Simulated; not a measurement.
All-electron atom: Ce III in [Xe] 4f2 (the NIST ground configuration). Method: scalar-relativistic Kohn-Sham, SCAN, spin-polarised, spherical densities, finite nucleus; open shells are filled with parallel spins first (spin-orbit coupling, left out, can overturn this in heavy ions); meta-GGA in the generalised Kohn-Sham scheme; Fermi nuclear charge, rms radius 4.8771 fm; computed with a radial shooting solver on a logarithmic mesh with Libxc functionals.

Local quantities along the radius. ELF = 1/(1 + alpha^2) is the electron localisation function; alpha = (tau - tau_W)/tau_unif compares the Pauli kinetic energy density with that of the uniform gas (summed over spins). tau is taken from the large components.

```
   r/bohr * ELF (the largest magnitude, 0.999, reaches the edge; | marks zero)
 0.001175 |                                                      *
 0.001368 |                                                      *
 0.001593 |                                                      *
 0.001855 |                                                      *
 0.002159 |                                                      *
 0.002493 |                                                      *
 0.002903 |                                                      *
 0.003379 |                                                      *
 0.003934 |                                                      *
  0.00458 |                                                      *
 0.005332 |                                                      *
 0.006207 |                                                      *
 0.007226 |                                                      *
 0.008412 |                                                      *
 0.009793 |                                                      *
   0.0114 |                                                     *
  0.01327 |                                                     *
  0.01533 |                                                   *
  0.01784 |                                                *
  0.02077 |                                           *
  0.02418 |                                  *
  0.02815 |                        *
  0.03278 |                  *
  0.03816 |                 *
  0.04442 |                     *
  0.05171 |                            *
   0.0602 |                                    *
  0.07008 |                                        *
  0.08159 |                                        *
  0.09498 |                                   *
   0.1097 |                          *
   0.1277 |                  *
   0.1487 |                  *
   0.1731 |                          *
   0.2015 |                                   *
   0.2346 |                                        *
   0.2731 |                                       *
   0.3179 |                             *
   0.3701 |             *
   0.4308 |           *
   0.5015 |                        *
   0.5839 |                                      *
   0.6797 |                                        *
    0.785 |                                    *
   0.9139 |                        *
    1.064 |               *
    1.239 |                 *
    1.442 |                           *
    1.679 |                                      *
    1.954 |                                        *
    2.275 |                                    *
    2.648 |                         *
    3.083 |          *
    3.589 | *
    4.178 *
    4.826 *
    5.618 *
     6.54 *
```

On this mesh the ELF has minima near r = 0.038, 0.15, 0.43, 1.1 bohr, which separate the shells, and maxima near 0.082 (0.74), 0.23 (0.75), 0.68 (0.75), 2.0 (0.75).

The calculation behind this took 0.39 s on one thread (processor not recorded).
